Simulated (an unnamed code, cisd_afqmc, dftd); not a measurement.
Species: SO3, charge 0, singlet. SO3 (sulfur trioxide, SMILES O=S(=O)=O).
B3LYP-D3(BJ)/def2-TZVP minimum from the unnamed code:
```xyz
4

O     -0.7068    -1.2388    -0.0328
S      0.0000     0.0000     0.0000
O     -0.7195     1.2319     0.0059
O      1.4264     0.0069     0.0269
```

Quantity: enthalpy of formation at 298 K (by atomisation, with harmonic B3LYP-D3(BJ) thermal terms and the atoms' measured values of the G2/97 table; no spin-orbit terms), in kcal/mol. UHF or UKS for unpaired electrons; spin-orbit terms are left out. Correlated methods leave the cores frozen. Rows without X2C or -DK are non-relativistic. AFQMC/CISD: phaseless, guided by CISD from CCSD amplitudes; bars are statistical, one sigma. Outlying blocks are dropped, and bars are widened where a walk drifts. Over all cases where full CI ran beside it in this data, AFQMC minus full CI had a median of +0.1 mEh and passed +0.4 mEh in a tenth of the cases. CBS(X,Y): correlation extrapolated as X^-3, Hartree-Fock from the larger set (Q,5: extrapolated as (X+1)exp(-9√X)). A bracket is a step between two methods taken in the basis named. Functionals run without relativity, which enters their misses. '+ core + X2C': CCSD(T) terms for core correlation (cc-pwCVTZ, 1s frozen past Ne) and scalar relativity (cc-pVTZ-DK).

Measured: -94.6 kcal/mol, -395.7 kJ/mol (CRC Handbook, as tabulated in the package chemicals); atomic spin-orbit terms, which the calculations lack, would raise the computed values.

| level | program | enthalpy of formation at 298 K (kcal/mol) | error against that value |
|---|---|---|---|
| PBE-D3(BJ)/def2-TZVPD | unnamed code + dftd3 | -125.3 | -30.7 |
| PBE0-D4/def2-TZVPD | unnamed code + dftd4 | -90.4 | 4.2 |
| PBE0/def2-TZVPD | unnamed code | -89.0 | 5.6 |
| r2SCANh-D4/def2-TZVPD | unnamed code + dftd4 | -90.0 | 4.6 |
| MP2/cc-pV(5+d)Z | unnamed code | -127.5 | -32.9 |
| CCSD(T)/cc-pV(D+d)Z | unnamed code | -18.8 | 75.8 |
| CCSD(T)/CBS(cc-pV(T+d)Z,cc-pV(Q+d)Z) + core + X2C | unnamed code | -93.6 | 1.0 |
| AFQMC/CISD/cc-pV(T+d)Z | cisd_afqmc | -73.3 ± 0.3 | 21.3 |
| CCSD(T)/CBS(cc-pV(Q+d)Z,cc-pV(5+d)Z) + [AFQMC/CISD - CCSD(T)]/cc-pV(Q+d)Z + core + X2C | unnamed code + cisd_afqmc | -96.8 ± 0.3 | -2.2 |
| CCSD(T)/CBS(cc-pV(Q+d)Z,cc-pV(5+d)Z) + [CCSDT(Q) - CCSD(T)]/cc-pV(D+d)Z + core + X2C | unnamed code | -97.8 | -3.2 |

The highest level lies 3.2 kcal/mol below the measured value. The omitted atomic spin-orbit terms account for part of that; the level also rests on a B3LYP-D3(BJ) geometry with harmonic thermal terms, an extrapolated basis limit and a CCSDT(Q) step taken only in a double-zeta basis.
